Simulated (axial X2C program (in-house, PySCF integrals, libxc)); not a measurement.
CmTe: the levels of the configuration f7 s1

Computed with an axial X2C code built on PySCF integrals: two-component X2C with atomic mean-field Coulomb and Gaunt terms, basis Cm dyall-v3z, Te dyall-v3z (cores contracted in-house). Orbitals come from Hartree–Fock averaged over the configuration Cm f7 s1; CI then distributes these electrons over the f, s shells of Cm.

R = 2.739 Å (near the minimum of the configuration average).

Active spinors (ω > 0):

| shell | ω | ε (eV) | character |
| --- | --- | --- | --- |
| f | 5/2 | -5.89 | 100% Cm f |
| f | 3/2 | -5.77 | 99% Cm f |
| f | 1/2 | -5.70 | 98% Cm f |
| f | 7/2 | -4.68 | 100% Cm f |
| f | 5/2 | -4.58 | 100% Cm f |
| f | 3/2 | -4.49 | 99% Cm f |
| f | 1/2 | -4.46 | 99% Cm f |
| s | 1/2 | -3.52 | 61% Cm s, 17% Cm d, 16% Cm p |

Lowest levels of this model:

```tsv
Ω	energy (cm⁻¹)	g∥	μ (D)	configuration
4	0	15.72	-8.83	100% f7 s1
3	27	11.79	-8.83	100% f7 s1
2	47	7.86	-8.82	100% f7 s1
1	59	3.93	-8.82	100% f7 s1
0	63	0.00	-8.82	100% f7 s1
3	4506	11.74	-8.85	100% f7 s1
2	4582	7.82	-8.84	100% f7 s1
1	4636	3.91	-8.84	100% f7 s1
0	4655	0.00	-8.84	100% f7 s1
```

g∥ is the magnitude of 2⟨Lz + ge Sz⟩ for the +Ω component. μ is positive if the Te end is positive.

(1) From Ω and g∥ of the lowest level, whose 2⟨Lz + ge Sz⟩ is positive, find ⟨Sz⟩ and ⟨Lz⟩ (ge = 2.0023).

Occupations of the active spinors in the lowest level by ω, shell by shell in order of energy: -7/2: 0.00; -5/2: 0.93 0.07; -3/2: 0.85 0.15; -1/2: 0.73 0.27 0.00; 1/2: 0.60 0.40 1.00; 3/2: 0.42 0.58; 5/2: 0.24 0.76; 7/2: 1.00. The leading determinant has weight 0.15 among 800.

This point took 13 s on 1 thread of Arm Neoverse N1 (shared host).

There is no dynamic correlation: spin–orbit spacings and, for f shells, spacings inside one term are the most reliable numbers, splittings between terms come out too wide, and energies between configurations are not reliable, so the lowest level need not be the ground state of the molecule. At most 4 roots were kept for each Ω > 0 (twice that for Ω = 0) within 2.2 eV of the lowest, so higher up levels can be missing between those listed; levels with Ω > 0 are doubly degenerate and listed once, Ω = 0 levels singly. Along the bond the averaged SCF switches between close solutions, so this one may not be the lowest.

Answers

(1) Ω = ⟨Lz⟩ + ⟨Sz⟩ = 4 and ⟨Lz⟩ + ge⟨Sz⟩ = 7.860, so ⟨Sz⟩ = 3.85 and ⟨Lz⟩ = 0.15.
